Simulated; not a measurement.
The numbers below are computed, except where a source is named.
Species: neutral fermium. Configuration: [Rn] 5f12 7s1 6d1 (not the ground configuration). Level of theory: scalar-relativistic Kohn-Sham, r2SCAN, spin-polarised, spherical densities, finite nucleus; open shells are filled with parallel spins first (spin-orbit coupling, left out, can overturn this in heavy ions); meta-GGA in the generalised Kohn-Sham scheme; Fermi nuclear charge, rms radius 5.89 fm (estimated from 0.836 A^(1/3) + 0.57 fm) (a radial shooting solver on a logarithmic mesh with Libxc functionals).

Unscreened Slater integrals over Kohn-Sham orbitals (hartree). They are taken over the spin-up orbitals.

integral      value
F0(6d,6d)   0.22763
F2(6d,6d)   0.10485
F4(6d,6d)  0.065392
F0(6d,7s)   0.22896
G2(6d,7s)   0.10063
F0(6d,5f)   0.31669
F2(6d,5f)  0.070818
F4(6d,5f)  0.033349
G1(6d,5f)  0.037431
G3(6d,5f)  0.026312
G5(6d,5f)  0.019336
F0(6d,6p)   0.30660
F2(6d,6p)   0.10851
G1(6d,6p)   0.10321
G3(6d,6p)  0.062837
F0(7s,7s)   0.23379
F0(7s,5f)   0.29945
G3(7s,5f)  0.013932
F0(7s,6p)   0.29147
G1(7s,6p)  0.026728
F0(5f,5f)   0.82432
F2(5f,5f)   0.40220
F4(5f,5f)   0.26101
F6(5f,5f)   0.19118
F0(5f,6p)   0.63768
F2(5f,6p)   0.27253
G2(5f,6p)   0.17592
G4(5f,6p)   0.12897
F0(6p,6p)   0.55989
F2(6p,6p)   0.30361

Derived for the open shells (J is the average intra-shell exchange parameter used in DFT+U). 5f: F4/F2 = 0.649, F6/F2 = 0.475, J = (286 F2 + 195 F4 + 250 F6)/6435 = 0.03321 hartree. 6d: Racah B = F2/49 - 5 F4/441 = 0.001398 hartree, C = 35 F4/441 = 0.005190 hartree, C/B = 3.71, F4/F2 = 0.624, J = (F2 + F4)/14 = 0.01216 hartree.

Run time: the run behind this took 0.27 s of wall time on one thread (processor not recorded).
